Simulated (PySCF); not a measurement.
Ions at one geometry of [Lr(H2O)]3+

PySCF 2.14.0, RKS PBE0, Lr Stuttgart RSC 1997 with ECP60, O def2-SVP, H def2-SVP; non-relativistic Hamiltonian with scalar-relativistic core potentials where named; density fitting; no spin-orbit coupling; singlets restricted, open shells unrestricted. The geometry is relaxed for charge +3, singlet, vacuum:

```xyz
4

Lr    0.0000    0.0000    0.0305
O     0.0000    0.0000    2.1662
H     0.7836    0.0000    2.7937
H    -0.7836    0.0000    2.7937
```

Energies count from the relaxed state; an electron taken off or put on is at rest in vacuum. Charges and spins are Mulliken's.

| state | energy (eV) | spin squared | charge on Lr1 (e) | spin on Lr1 (e) | dipole about the centre of mass (D) |
| --- | --- | --- | --- | --- | --- |
| charge +3, singlet, vacuum | 0.00 | 0.00 | 2.52 | 0.00 | 4.65 |
| charge +2, doublet, vacuum | -19.38 | 0.75 | 1.62 | 0.99 | 4.59 |

Problem. What does the state charge +4, doublet, vacuum give?

Solution. energy (eV) 31.81, spin squared 0.75, charge on Lr1 (e) 2.81, spin on Lr1 (e) 0.00, dipole about the centre of mass (D) 12.38.

With an electron taken off (doublet) the charges change, summed by element, by Lr +0.29 e, O +0.54 e, H +0.17 e. The vertical ionisation energy is 31.81 eV, against −ε(HOMO) = 28.62 eV of the relaxed state. The level lies 3.2 eV too high, as is usual for semilocal functionals and global hybrids, which keep a self-interaction error.

With an electron put on (doublet) the charges change, summed by element, by Lr -0.90 e, O -0.00 e, H -0.10 e. The vertical electron affinity is 19.38 eV, against −ε(LUMO) = 21.63 eV of the relaxed state.

Open shells may have lower solutions than those found.

No other spin state of this charge was computed.

Cost: 4 timed runs behind this (inputs of 4 atoms) needed 4.7 to 48 s of wall time each, on 2 threads of Arm Neoverse N1. The hosts were shared with other jobs, which can slow a run.
